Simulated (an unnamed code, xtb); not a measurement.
# Isomers of C7H5ClO in order of energy

4 gas-phase structures of C7H5ClO, from a drawn sample of its isomers (lower ones may exist). Each was relaxed with GFN2-xTB:

A. `O=C(Cl)c1ccccc1`, a singlet
B. `O=C=C1C=CC=C[C@@H]1Cl`, a singlet
C. `CC#Cc1cc(Cl)co1`, a singlet
D. `O=C1C=CC=CC=C1Cl`, a singlet

Q: Which do you expect lowest at r2SCAN-D4/def2-SVP, and how would the others follow?

A: Calculated order at r2SCAN-D4/def2-SVP: A (0.0), D (35.8), B (44.4), C (66.3) kcal/mol.

Energies above the lowest of each column, in kcal/mol; the last columns are at B3LYP-D3(BJ)/def2-SVP geometries and were run for some of them only (a dash: not run or not comparable):

| structure | GFN2-xTB | HF/STO-3G | r2SCAN-D4/def2-SVP | B3LYP-D3(BJ)/def2-SVP | CCSD(T)/def2-SVP + ΔMP2/def2-TZVPP |
| --- | --- | --- | --- | --- | --- |
| A | 0.0 | 0.0 | 0.0 | 0.0 | 0.0 |
| D | 31.9 | 51.7 | 35.8 | 35.4 | 34.8 |
| B | 31.7 | 45.9 | 44.4 | 44.1 | 41.5 |
| C | 31.4 | 42.0 | 66.3 | – | – |

Every level run on A puts it lowest or level with the lowest. Flexible structures stand in one conformer each, not always the lowest. Frequencies (GFN2-xTB) were run for A, B, D alone. ΔMP2 is the change of the MP2 energy from the smaller to the larger basis.

Over these structures GFN2-xTB departs from r2SCAN-D4/def2-SVP by 11.0 kcal/mol on average once a common shift is removed. The r2SCAN-D4/def2-SVP energy: about 2.5 s on a shared host (unnamed code, xtb 6.7.1).

Hardware for the timed runs behind this: 4 threads of Arm Neoverse V1. The machines were shared with other jobs. The unnamed code was a development build.
